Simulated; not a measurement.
The numbers below are computed, except where a source is named.
Task: These are the eigenvalues of the occupied orbitals of an atom or ion with whole-number occupations (eV). Level of theory: Dirac Kohn-Sham, PBE, spin-unpolarised, spherical densities, point nucleus (a radial shooting solver on a logarithmic mesh with Libxc functionals).

1s1/2: -202973.6
2s1/2: -41636.90
2p1/2: -40311.62
2p3/2: -28204.07
3s1/2: -11189.81
3p1/2: -10612.20
3p3/2: -7672.315
3d3/2: -6886.028
3d5/2: -6400.627
4s1/2: -3223.070
4p1/2: -2952.744
4p3/2: -2110.161
4d3/2: -1726.234
4d5/2: -1594.320
4f5/2: -1091.181
4f7/2: -1052.150
5s1/2: -850.3538
5p1/2: -731.4249
5p3/2: -487.2735
5d3/2: -324.6533
5d5/2: -290.8940
6s1/2: -160.3189
6p1/2: -117.1285
5f5/2: -98.0559
5f7/2: -90.6983
6p3/2: -64.0925
6d3/2: -16.9113
7s1/2: -13.4676
6d5/2: -12.6664
7p1/2: -4.9123

Which element is it, and in what charge state? The configuration may be excited.

Result: Z = 114, flerovium, charge 0: Fl in [Rn] 5f14 6d10 7s2 7p(1/2: 2, 3/2: 0). The list shows which subshells hold electrons but not how many an open one holds; the 1s level, -7459.1 hartree, gives Z - s = 122.1 by -(Z - s)^2/2, which with screening and relativity narrows Z to a few neighbours, and the depths of the outer levels then fix element, charge and occupations together.

Time and hardware: the calculation behind this took 0.26 s of wall time on one thread (processor not recorded).
